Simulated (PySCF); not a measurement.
C3H6OSi, SMILES O=C1CC[SiH2]1. Heavy atoms are numbered as in [O:1]=[C:2]1[CH2:3][CH2:4][SiH2:5]1. Hydrogens are named by the atom that carries them.

The structure is a stationary point at PBE-D3(BJ)/def2-SVP. The geometry has at least one imaginary mode, so it is a saddle point at that level. The structure was generated by enumeration, and PubChem lists no compound with its InChIKey, so it may never have been made.

Calculation: PBE/pcSseg-1 (PySCF).

GIAO shieldings, no solvent; atoms alike by connectivity are averaged. δ = σ(ref) − σ: ¹⁷O against H2O (σ = 334.3 ppm); ¹³C against TMS (σ = 182.0 ppm); ²⁹Si against TMS (σ = 335.4 ppm); ¹H against TMS (σ = 31.49 ppm), references at their B3LYP-D3(BJ)/def2-TZVP geometries, non-relativistic.

### Question
Estimate the chemical shifts. (The exact figures need the calculation; the answer reports its results.)

### Answer

| nucleus | atoms | count | δ (ppm) |
|---|---|---|---|
| ¹⁷O | O1 | 1 | 844.5 |
| ¹³C | C2 | 1 | 246.4 |
| ¹³C | C3 (CH2) | 1 | 69.1 |
| ¹³C | C4 (CH2) | 1 | 4.1 |
| ²⁹Si | Si5 (SiH2) | 1 | -5.1 |
| ¹H | H on Si5 | 2 | 6.13 |
| ¹H | H on C3 | 2 | 3.98 |
| ¹H | H on C4 | 2 | 1.90 |
